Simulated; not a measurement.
`F[SiH2]C1(F)CO1` + `OC[TeH]` → `OC[Te][SiH2]F` + `FC1CO1`  (ligand exchange at the Si–C bond)

Gas-phase electronic energies from the program, PBE0-D4/def2-TZVP geometries. CCSD(T)/CBS is the MP2 limit (def2-TZVPP, def2-QZVPP) plus CCSD(T) − MP2 in def2-TZVPP, frozen cores. DFT in def2-TZVPP. Elements past krypton have def2 core potentials. For Te outer-core shells are correlated without core-valence functions, which leaves a few kJ/mol of doubt a bond. One conformer a species, not always the lowest.

```
         level  ΔE (kJ/mol)
        PBE-D4        -78.7
MP2/def2-QZVPP        -81.7
  HF/CBS(def2)        -71.2
CCSD/CBS(def2)        -74.4
```

Question: What does CCSD(T)/CBS give? (Estimate.)

Answer: the program gave: -75.5 kJ/mol. The listed levels differ from it by -3.2, -6.2, 4.3, 1.1 kJ/mol.

Largest T1 diagnostic among the species: 0.013.

Leaving LDA and LC-ωPBE aside and taking each functional with its dispersion term where it has one, the values, not all of them listed here, spread over 13.8 kJ/mol, from HSE06-D4 to CAM-B3LYP-D4. At CCSD(T), def2-SVP lies +10.3 kJ/mol from the extrapolated value and def2-TZVPP +4.8 kJ/mol.

CCSD(T)/CBS has its own doubt, a few kJ/mol and more with outer-core shells, so smaller differences from it don't rank the levels.

Wall-clock times of runs on species here (7 to 10 atoms): LC-wPBE/def2-TZVPP single point (3 runs), 1.9 to 2.7 s each; PBE0-D4/def2-TZVP vibrational analysis (4 runs), 73 s to 2.5 min each. They ran on 2 to 4 threads of various Arm Neoverse and Intel Xeon processors (where recorded). Some hosts were shared with other jobs. The program was a development build.
